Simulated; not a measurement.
Species: Ho+. Configuration: [Xe] 4f11 6s1.

Calculated with a radial shooting solver on a logarithmic mesh with Libxc functionals: Dirac Kohn-Sham, BLYP, spin-unpolarised, spherical densities, point nucleus; open shells fill j = l - 1/2 first.

Energy parts (eV):
| part | energy |
|---|---|
| total | -343656.28 |
| kinetic | 378217.04 |
| electron-nucleus | -848477.11 |
| Hartree | 134019.55 |
| exchange-correlation | -7415.75 |

Orbitals (lengths in bohr, moments of r in powers of bohr; <r^-3> diverges for s and p1/2; r(max) is where P^2 peaks):
orbital  occ.  eigenvalue (eV)  <r^-3>   <1/r>   r(max)
1s1/2       2        -55449.42       -   76.08  0.01311
2s1/2       2        -9274.712       -   18.26  0.07478
2p1/2       2        -8827.557       -   18.23  0.05624
2p3/2       4        -7970.264   11590   15.89  0.06236
3s1/2       2        -2075.887       -   6.675   0.2115
3p1/2       2        -1880.351       -   6.591   0.1989
3p3/2       4        -1701.312    2509   5.993   0.2118
3d3/2       4        -1366.188   425.9   5.877   0.1674
3d5/2       6        -1327.068   373.9   5.730   0.1710
4s1/2       2        -414.8317       -   2.792   0.4841
4p1/2       2        -337.2336       -   2.683   0.4868
4p3/2       4        -297.0489   563.6   2.477   0.5141
4d3/2       4        -169.3656   81.65   2.255   0.5180
4d5/2       6        -162.0781   70.47   2.204   0.5269
5s1/2       2         -56.6504       -   1.044    1.135
5p1/2       2         -35.7857       -  0.9132    1.241
5p3/2       4         -30.7643   68.78  0.8388    1.327
4f5/2       6          -9.9271   10.01   1.612   0.5208
6s1/2       1          -9.0020       -  0.3440    3.177
4f7/2       5          -8.9515   9.538   1.584   0.5262

The highest occupied level is 4f7/2 at -8.951 eV. Summed over all electrons, <r^2> = 53.50 bohr^2, which gives a Langevin (diamagnetic) susceptibility term of -42.4 x 10^-6 cm^3/mol. For comparison, the ionisation energy in NIST's Atomic Spectra Database is 11.78 eV (semi-empirical). In exact Kohn-Sham theory the highest level is minus the ionisation energy, but local and semilocal functionals leave it too shallow, through self-interaction and a potential that decays too fast; potentials with the right tail come closer. The density falls to 0.001 e/bohr^3 at r = 4.40 bohr.

Beside tabulated values, note that spin-unpolarised runs miss the spin-polarisation part of the exchange energy of open shells.

Cost: the calculation behind this took 0.23 s (wall time) on one thread (processor not recorded).
